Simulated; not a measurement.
The numbers below are computed, except where a source is named.
Species: Ho II. Configuration: [Xe] 4f11 6s1.

Level of theory: scalar-relativistic Kohn-Sham, LDA (Slater exchange, VWN5 correlation), spin-polarised, spherical densities, point nucleus; open shells are filled with parallel spins first (spin-orbit coupling, left out, can overturn this in heavy ions) (a radial shooting solver on a logarithmic mesh with Libxc functionals).

Energy parts (hartree):
| part | energy |
|---|---|
| total | -12608.1265 |
| kinetic | 13633.7091 |
| electron-nucleus | -30891.9781 |
| Hartree | 4912.2591 |
| exchange-correlation | -262.1166 |

Orbitals (lengths in bohr, moments of r in powers of bohr; r(max) is where P^2 peaks):
\begin{tabular}{lrrrr}
orbital & occ. & eigenvalue (hartree) & r(max) & <r> \\ \hline
1s up & 1 & -2038.001 & 0.01312 & 0.02075 \\
1s down & 1 & -2038.001 & 0.01312 & 0.02075 \\
2s up & 1 & -341.1239 & 0.07467 & 0.08815 \\
2s down & 1 & -341.1216 & 0.07467 & 0.08814 \\
2p up & 3 & -302.3500 & 0.06062 & 0.07809 \\
2p down & 3 & -302.3483 & 0.06062 & 0.07809 \\
3s up & 1 & -76.37058 & 0.2114 & 0.2301 \\
3s down & 1 & -76.32432 & 0.2114 & 0.2301 \\
3p up & 3 & -64.52320 & 0.2079 & 0.2291 \\
3p down & 3 & -64.47721 & 0.2078 & 0.2290 \\
3d up & 5 & -49.45881 & 0.1695 & 0.2080 \\
3d down & 5 & -49.42290 & 0.1695 & 0.2079 \\
4s up & 1 & -15.29385 & 0.4838 & 0.5191 \\
4s down & 1 & -15.19857 & 0.4838 & 0.5192 \\
4p up & 3 & -11.39276 & 0.5056 & 0.5504 \\
4p down & 3 & -11.29891 & 0.5055 & 0.5506 \\
4d up & 5 & -6.12359 & 0.5228 & 0.5966 \\
4d down & 5 & -6.03188 & 0.5228 & 0.5971 \\
4f up & 7 & -0.39948 & 0.5223 & 0.8396 \\
4f down & 4 & -0.31958 & 0.5237 & 0.8638 \\
5s up & 1 & -2.12157 & 1.131 & 1.273 \\
5s down & 1 & -2.07450 & 1.136 & 1.279 \\
5p up & 3 & -1.21487 & 1.295 & 1.515 \\
5p down & 3 & -1.17782 & 1.303 & 1.523 \\
6s up & 1 & -0.35131 & 3.155 & 3.595 \\
6s down & 0 & -0.31925 & 3.169 & 3.668 \\
\end{tabular}

The highest occupied level is 4f down at -8.696 eV. Spin moment in Bohr magnetons: 4. Summed over all electrons, <r^2> = 52.81 bohr^2, which gives a Langevin (diamagnetic) susceptibility term of -41.8 x 10^-6 cm^3/mol. For comparison, the ionisation energy in NIST's Atomic Spectra Database is 11.78 eV (semi-empirical). In exact Kohn-Sham theory the highest level is minus the ionisation energy, but local and semilocal functionals leave it too shallow, through self-interaction and a potential that decays too fast; potentials with the right tail come closer. The density falls to 0.001 e/bohr^3 at r = 4.38 bohr.

Time and hardware: the run behind this took 0.33 s (wall time) on one thread (processor not recorded).
